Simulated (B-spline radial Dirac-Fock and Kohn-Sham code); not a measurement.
Binding energies of Lr³⁺

System: the Lr³⁺ ion in the configuration [Rn] 5f13 7p1 (an excited configuration); nuclear rms radius 5.9465 fm (A = 266).

Input file task.json (cfg lists n, l and occupation; rrms is the nuclear radius in fm):

```json
{"items": [{
  "Z": 103,
  "q": 3,
  "cfg": [[1, 0, 2], [2, 0, 2], [2, 1, 6], [3, 0, 2], [3, 1, 6], [3, 2, 10], [4, 0, 2], [4, 1, 6], [4, 2, 10], [4, 3, 14], [5, 0, 2], [5, 1, 6], [5, 2, 10], [5, 3, 13], [6, 0, 2], [6, 1, 6], [7, 1, 1]],
  "A": 266,
  "rrms": 5.9465,
  "do": ["binding"]
}]}
```

Command: `python xray_run.py task.json out`

Model: ΔSCF Dirac-Fock with Breit, self-energy and vacuum polarisation, finite nucleus, configuration average. Program: a radial B-spline solver. The model has no electron correlation. Energies are counted from the vacuum level. Subshells whose hole state is unreliable or did not converge are left out.

All terms are in eV, carry their sign (relaxation lowers the binding energy) and add up to the binding energy; ⟨r⟩ is the mean radius of the orbital in the initial state.

```csv
subshell,−ε (Koopmans),relaxation,Breit,self-energy,vacuum polarisation,binding energy,⟨r⟩ (bohr)
K,154222.7,-117.98,-718.63,-550.58,164.81,153000.3,0.011
L1,30370.7,-70.88,-95.12,-98.00,28.97,30135.7,0.047
L2,29391.9,-77.74,-158.04,-15.05,5.22,29146.3,0.037
L3,22555.9,-68.84,-75.60,-9.13,-0.79,22401.5,0.049
M1,8056.0,-41.46,-19.82,-23.00,6.92,7978.6,0.123
M2,7604.9,-43.43,-33.16,-4.19,1.39,7525.5,0.115
M3,5970.5,-38.51,-14.84,-2.58,-0.25,5914.3,0.136
M4,5278.0,-42.73,-13.99,1.27,-0.28,5222.3,0.117
M5,4973.7,-41.23,-9.32,0.53,-0.26,4923.4,0.123
N1,2259.3,-20.91,-4.91,-6.39,1.94,2229.0,0.265
N2,2046.8,-21.25,-8.31,-1.06,0.38,2016.6,0.262
N3,1592.4,-18.63,-3.15,-0.63,-0.09,1569.9,0.301
N4,1260.4,-19.19,-2.59,0.38,-0.09,1238.9,0.294
N5,1180.8,-18.47,-1.41,0.20,-0.08,1161.0,0.305
O1,575.0,-9.21,-1.21,-1.74,0.53,563.3,0.540
O2,483.7,-8.89,-2.00,-0.25,0.10,472.7,0.555
O3,364.1,-7.26,-0.62,-0.13,-0.03,356.1,0.634
O4,228.9,-6.42,-0.39,0.11,-0.03,222.2,0.689
O5,210.8,-5.97,-0.12,0.07,-0.02,204.8,0.717
"O6,7",56.03,-3.80,0.14,0.06,-0.01,52.43,0.958
P1,117.8,-1.95,-0.23,-0.37,0.11,115.4,1.175
P2,86.59,-1.72,-0.34,-0.04,0.02,84.49,1.275
P3,64.62,-1.11,-0.07,-0.01,-0.01,63.41,1.511
"Q2,3",22.54,-0.01,-0.02,0.00,0.00,22.50,3.715
```

For the deepest level, K (1s), the Breit terms make up -0.470 % of the binding energy, QED -0.252 % and orbital relaxation -0.077 %.

Spin-orbit splittings: 2p 6744.8 eV, 3p 1611.2 eV, 3d 298.9 eV, 4p 446.7 eV, 4d 77.89 eV, 5p 116.6 eV, 5d 17.41 eV.

Values without a named source are computed, but for edge energies of neutral atoms, which are taken from tables.
